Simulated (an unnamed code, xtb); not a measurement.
## CH3FSnTe: which of two structures lies lower

Structure X is `[CH3][Sn]([F])=[Te]`, a singlet and structure Y is a singlet given by its coordinates. Both are isolated molecules in the gas phase, relaxed with PBE0-D3(BJ)/def2-SVP.

X (Å):

```yaml
atoms:
  - { symbol: C, position_ang: [0.6816, -1.5401, -0.0763] }
  - { symbol: F, position_ang: [1.2776, 1.0636, -1.6866] }
  - { symbol: Sn, position_ang: [0.1556, -0.5186, -1.8784] }
  - { symbol: Te, position_ang: [-1.3396, -0.8177, -3.8883] }
  - { symbol: H, position_ang: [1.7651, -1.7223, -0.0938] }
  - { symbol: H, position_ang: [0.4337, -0.8843, 0.7698] }
  - { symbol: H, position_ang: [0.1285, -2.4855, -0.0117] }
```

Y (Å):

| atom | x (Å) | y (Å) | z (Å) |
| --- | --- | --- | --- |
| C | 0.5070 | -0.1149 | -0.7476 |
| F | 0.3927 | 1.0007 | 2.1213 |
| Sn | -1.5639 | 0.7066 | 2.1293 |
| Te | -1.6267 | -0.3150 | -0.4348 |
| H | 0.9364 | 0.3127 | 0.1679 |
| H | 0.6641 | 0.5478 | -1.6068 |
| H | 0.9161 | -1.1118 | -0.9498 |

Close contacts (Å): C1–Te4 2.17, F2–Sn3 1.98, Sn3–Te4 2.76, C1–H5 1.10, C1–H6 1.10, C1–H7 1.10.

Quicker runs give these differences E(Y) − E(X): GFN2-xTB −27.1 kcal/mol; HF/STO-3G −0.2 kcal/mol (at GFN2-xTB geometries); r2SCAN-D4/def2-SVP −15.0 kcal/mol (at GFN2-xTB geometries).

Q: Estimate E(Y) − E(X) at the level CCSD(T)/def2-SVP + ΔMP2/def2-TZVPP.

A: Calculated at CCSD(T)/def2-SVP + ΔMP2/def2-TZVPP: E(Y) − E(X) = −11.5 kcal/mol, so structure Y lies lower.

The same difference at several levels:

```csv
level,geometry,E(Y) − E(X) (kcal/mol),departure from the last row (kcal/mol),"job, with rough time for the two"
GFN2-xTB,GFN2-xTB,−27.1,−15.6,optimisation
HF/STO-3G,GFN2-xTB,−0.2,+11.3,"single point, 11 s"
r2SCAN-D4/def2-SVP,GFN2-xTB,−15.0,−3.5,"single point, 16 s"
PBE0-D3(BJ)/def2-SVP,PBE0-D3(BJ)/def2-SVP,−13.3,−1.7,"optimisation, 7.9 min"
HF/def2-SVP,PBE0-D3(BJ)/def2-SVP,−9.4,+2.1,part of the CCSD(T) run
MP2/def2-SVP,PBE0-D3(BJ)/def2-SVP,−6.0,+5.5,part of the CCSD(T) run
CCSD(T)/def2-SVP,PBE0-D3(BJ)/def2-SVP,−8.9,+2.6,single point
CCSD(T)/def2-SVP + ΔMP2/def2-TZVPP,PBE0-D3(BJ)/def2-SVP,−11.5,,"single point, 2.9 min"
```

HF/STO-3G finds them nearly level. The largest departure from CCSD(T)/def2-SVP + ΔMP2/def2-TZVPP is that of GFN2-xTB, 15.6 kcal/mol. The last row adds to CCSD(T) the change of the MP2 difference between the two basis sets, here −2.6 kcal/mol.

With harmonic frequencies from PBE0-D3(BJ)/def2-SVP (ideal gas, rigid rotor, one conformer each, 298.15 K, 1 atm): on the last row, ΔE + ΔZPE = −10.9 kcal/mol. A mode under 50 cm⁻¹ makes harmonic enthalpies and free energies unreliable, so none is given.

The correlated steps freeze 10 core orbitals; the filled d shell of Sn and Te is correlated, in a basis made for valence electrons. Atoms past krypton carry core potentials in the def2 sets, other sets are all-electron and non-relativistic, and no spin–orbit term is included. Codes used: unnamed code, xtb 6.7.1; the last row on 1 thread of AMD EPYC (Zen 3) on a shared host.

Wall-clock times with 7 atoms in the input: unnamed code (12 runs), 5.2 s to 8.2 min each. They ran on one thread of AMD EPYC (Zen 3). The times give a sense of scale. The machines were shared, and the unnamed code was a development build.
